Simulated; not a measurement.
The numbers below are computed, except where a source is named.
Species: Am III. Configuration: [Rn] 5f7. Level of theory: scalar-relativistic Kohn-Sham, Slater X-alpha with alpha = 0.689, spin-polarised, spherical densities, finite nucleus; open shells are filled with parallel spins first (spin-orbit coupling, left out, can overturn this in heavy ions); Fermi nuclear charge, rms radius 5.9048 fm (a radial shooting solver on a logarithmic mesh with Libxc functionals).

Normalised radial functions P(r) = r R(r), r in bohr:

r	5f down
0.00061	0.0000
0.0007101	0.0000
0.0008201	0.0000
0.0009547	0.0000
0.001103	0.0000
0.001273	0.0000
0.001482	0.0000
0.001712	0.0000
0.001993	0.0000
0.002302	0.0000
0.00268	0.0000
0.003095	0.0000
0.003574	0.0000
0.004161	0.0000
0.004805	0.0000
0.005594	0.0000
0.00646	0.0000
0.007461	0.0001
0.008686	0.0001
0.01003	0.0001
0.01168	0.0003
0.01349	0.0004
0.01558	0.0007
0.01813	0.0012
0.02094	0.0020
0.02438	0.0033
0.02815	0.0054
0.03278	0.0088
0.03785	0.0139
0.04371	0.0216
0.05089	0.0338
0.05877	0.0506
0.06842	0.0756
0.07902	0.1080
0.09126	0.1499
0.1062	0.2049
0.1227	0.2654
0.1428	0.3335
0.165	0.3941
0.192	0.4419
0.2218	0.4582
0.2561	0.4333
0.2982	0.3517
0.3444	0.2189
0.4009	0.0268
0.463	-0.1881
0.5347	-0.4110
0.6225	-0.6250
0.7189	-0.7814
0.8369	-0.8798
0.9665	-0.9064
1.116	-0.8761
1.299	-0.7990
1.501	-0.7007
1.747	-0.5864
2.018	-0.4791
2.349	-0.3741
2.713	-0.2857
3.133	-0.2097
3.647	-0.1436
4.212	-0.0946
4.903	-0.0565
5.663	-0.0319

5f down (empty): eigenvalue -12.478 eV, 1 radial node at r = 0.409 bohr, <r> = 1.38 bohr, 90 % of the charge inside 2.31 bohr.

Run time: the calculation behind this took 0.42 s on one thread (processor not recorded).
